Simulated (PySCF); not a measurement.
A side-by-side comparison of computed properties.

First species: C3H6F2O2Si.
SMILES: `O=C(CC(F)F)O[SiH3]`

Second species: C2H7PS2.
InChI=1S/C2H7PS2/c1-5-2-3-4/h2-3H2,1H3

Levels: CAM-B3LYP/def2-SVPD for dipole moment, HOMO energy, LUMO energy, HOMO–LUMO gap, static isotropic polarisability and electronic spatial extent ⟨r²⟩ about the centre of nuclear charge; TDDFT CAM-B3LYP/def2-SVPD for lowest singlet excitation; TDA CAM-B3LYP/def2-SVPD for lowest triplet excitation (Tamm–Dancoff); GFN2-xTB for rotational constant A and rotational constant C. Geometries: GFN2-xTB. All species are isolated and taken at one optimised geometry, non-relativistic unless stated; the electronic structure was computed with PySCF and density fitting.

Dipoles, sizes and rotational constants follow the conformer. The torsions of the flexible species, by atom-mapped SMILES:
- `[O:1]=[C:2]([CH2:3][CH:4]([F:5])[F:6])[O:7][SiH3:8]`: O1–C2–C3–C4 -28°, C2–C3–C4–F5 -80°, O1–C2–O7–Si8 1°
- `[CH3:1][S:2][CH2:3][PH2:4]=[S:5]`: C1–S2–C3–P4 -75°, S2–C3–P4–S5 141°

Values for the first species:

| Property | Result |
| --- | --- |
| Dipole moment | 3.08 D |
| HOMO energy | -10.23 eV |
| LUMO energy | 0.59 eV |
| HOMO–LUMO gap | 10.82 eV |
| Lowest singlet excitation | 5.95 eV |
| Lowest triplet excitation (Tamm–Dancoff) | 5.45 eV |
| Static isotropic polarisability | 68.9 au |
| Electronic spatial extent ⟨r²⟩ about the centre of nuclear charge | 1583 bohr² |
| Rotational constant A | 5.027 GHz |
| Rotational constant C | 0.686 GHz |

Estimate the same properties for the second species, and the change in each.

| property | first | second | second less first |
| --- | --- | --- | --- |
| dipole moment | 3.08 D | 3.16 D | +0.08 D |
| HOMO energy | -10.23 eV | -7.93 eV | +2.30 eV |
| LUMO energy | 0.59 eV | 0.78 eV | +0.19 eV |
| HOMO–LUMO gap | 10.82 eV | 8.71 eV | -2.11 eV |
| lowest singlet excitation | 5.95 eV | 5.43 eV | -0.52 eV |
| lowest triplet excitation (Tamm–Dancoff) | 5.45 eV | 4.94 eV | -0.51 eV |
| static isotropic polarisability | 68.9 au | 93.2 au | +24.3 au |
| electronic spatial extent ⟨r²⟩ about the centre of nuclear charge | 1583 bohr² | 1115 bohr² | -468 bohr² |
| rotational constant A | 5.027 GHz | 5.918 GHz | +0.891 GHz |
| rotational constant C | 0.686 GHz | 1.029 GHz | +0.343 GHz |

On the first: The dipole equals about 10.3 × 10⁻³⁰ C·m (1 D = 3.33564 × 10⁻³⁰ C·m). In wavenumbers S1 is 48000 cm⁻¹ (1 eV = 8065.54 cm⁻¹).

On the second: The dipole equals about 10.6 × 10⁻³⁰ C·m (1 D = 3.33564 × 10⁻³⁰ C·m). The polarisability is 13.81 Å³ as a volume (1 au = 0.148185 Å³), or 1.41 au for each of the 66 electrons. GFN2-xTB frequencies show an imaginary mode (31i cm⁻¹), so this geometry is no minimum at that level.

Run times: of two timed runs behind this (TDDFT CAM-B3LYP/def2-SVPD; inputs of 12 to 14 atoms), the shorter took 35 s of wall time and the longer 62 s, on one thread of Intel Xeon Platinum 8259CL (where recorded). Some hosts were shared, so the times are rough.
